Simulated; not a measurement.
# Ligand exchange: SnH3(CH3) + C3H8S → SnH3(SH) + C4H10

Species: SnH3(CH3), singlet; C3H8S (2-propanethiol) `CC(C)S`, singlet; SnH3(SH), singlet; C4H10 `CC(C)C`, singlet. The partners trade CH3 for SH: Sn–CH3 and C–SH bonds give way to Sn–SH and C–CH3.

Shapes, held fixed at every level: PBE0-D4/def2-TZVP. Flexible molecules stand in one conformer, not always the lowest. Programs: an electronic-structure code. The zero-point and thermal change to 298 K, harmonic and unscaled (PBE0-D4/def2-TZVP), is +3.9 kJ/mol.

```tsv
level	kind	ΔH(298 K) (kJ/mol)	less CCSD(T)/def2-TZVPP
HF/def2-TZVPP	Hartree–Fock	-91.1	-15.9
SPW92/def2-TZVPP	LDA	-75.7	-0.5
PBE-D4/def2-TZVPP	GGA	-75.8	-0.6
PBE0-D4/def2-TZVPP	global hybrid	-79.7	-4.5
r2SCAN0-D4/def2-TZVPP	global hybrid	-82.3	-7.1
wB97M-V/def2-TZVPP	range-separated hybrid	-77.8	-2.6
CCSD(T)/def2-SVP	coupled cluster or CI	-85.9	-10.7
CCSD(T)/def2-TZVPP	coupled cluster or CI	-75.2	0.0
```

The highest level, CCSD(T)/def2-TZVPP, gives ΔH(298 K) = -75.2 kJ/mol; the levels span -91.1 to -75.2. The column of differences is taken from that level and isn't an error. No measured value is set beside it here. For atoms past krypton def2 sets carry core potentials with scalar relativity. Correlated rows may include outer-core shells of Sn, which these sets cover unevenly.

Time and hardware: 32 timed runs behind this (inputs of 6 to 14 atoms) took 0.5 to 93 s of wall time each (median 1.9 s), on 2 to 4 threads of Intel Xeon 6975P-C (where recorded). Among them: PBE-D4/def2-TZVPP single point (4 runs), 0.9 to 1.6 s each; PBE0-D4/def2-TZVP vibrational analysis (4 runs), 25 to 93 s each. This isn't a like-for-like benchmark. Some hosts were shared, and the program was a development build.
